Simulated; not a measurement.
Values are calculated unless marked as measured or tabulated.
Ionisation ladder of plutonium, from Pu XLV to Pu LXVI. Each ion is in the ground configuration listed by NIST, and IE = E(next ion) - E(this ion). Level of theory: Dirac Kohn-Sham, exchange-only PBE, spin-unpolarised, spherical densities, finite nucleus; open shells fill j = l - 1/2 first; Fermi nuclear charge, rms radius 5.8948 fm (a radial shooting solver on a logarithmic mesh with Libxc functionals).

species        configuration  IE, Delta-SCF (eV)  -e(HOMO) (eV)   HOMO  IE, NIST (eV)    kind  error (eV)
Pu XLV         [Kr] 4d10 4f4              2162.8         2124.3  4f5/2           2150  theory       +12.8
Pu XLVI        [Kr] 4d10 4f3              2240.5         2201.5  4f5/2           2230  theory       +10.5
Pu XLVII       [Kr] 4d10 4f2              2319.2         2279.7  4f5/2           2310  theory        +9.2
Pu XLVIII      [Kr] 4d10 4f1              2398.9         2358.8  4f5/2           2390  theory        +8.9
Pu XLIX            [Kr] 4d10              2773.6         2736.9  4d5/2           2774  theory        -0.4
Pu L                [Kr] 4d9              2847.3         2810.4  4d5/2           2844  theory        +3.3
Pu LI               [Kr] 4d8              2921.6         2884.4  4d5/2           2918  theory        +3.6
Pu LII              [Kr] 4d7              2996.5         2959.0  4d5/2           2997  theory        -0.5
Pu LIII             [Kr] 4d6              3071.9         3034.1  4d5/2           3072  theory        -0.1
Pu LIV              [Kr] 4d5              3147.8         3109.8  4d5/2           3146  theory        +1.8
Pu LV               [Kr] 4d4              3292.6         3253.3  4d3/2           3290  theory        +2.6
Pu LVI              [Kr] 4d3              3371.4         3331.9  4d3/2           3366  theory        +5.4
Pu LVII             [Kr] 4d2              3450.8         3411.0  4d3/2           3449  theory        +1.8
Pu LVIII            [Kr] 4d1              3530.7         3490.6  4d3/2           3527  theory        +3.7
Pu LIX                  [Kr]              3841.3         3803.0  4p3/2           3836  theory        +5.3
Pu LX      [Ar] 3d10 4s2 4p5              3918.0         3879.6  4p3/2           3911  theory        +7.0
Pu LXI     [Ar] 3d10 4s2 4p4              3994.9         3956.4  4p3/2           3993  theory        +1.9
Pu LXII    [Ar] 3d10 4s2 4p3              4072.0         4033.4  4p3/2           4068  theory        +4.0
Pu LXIII   [Ar] 3d10 4s2 4p2              4512.8         4470.5  4p1/2           4496  theory       +16.8
Pu LXIV    [Ar] 3d10 4s2 4p1              4597.6         4555.2  4p1/2           4585  theory       +12.6
Pu LXV         [Ar] 3d10 4s2              4830.0         4788.4  4s1/2           4807  theory       +23.0
Pu LXVI        [Ar] 3d10 4s1              4913.7         4871.7  4s1/2           4890  theory       +23.7

Reference values: NIST Atomic Spectra Database (exp. = measured, semi-emp. = semi-empirical, theory = theoretical value adopted there). The ionisation energy per charge of the ion left behind rises most, in proportion, at Pu XLIX ([Kr] 4d10), from 49.976 to 56.604 eV. Spin polarisation and multiplet splitting are left out, so open shells lie too high by an amount that depends on their filling.

Beside tabulated values, note that spin-unpolarised runs miss the spin-polarisation part of the exchange energy of open shells.

Time and hardware: 23 timed runs behind this took 0.1 to 0.16 s of wall time each (median 0.13 s), on one thread (processor not recorded).
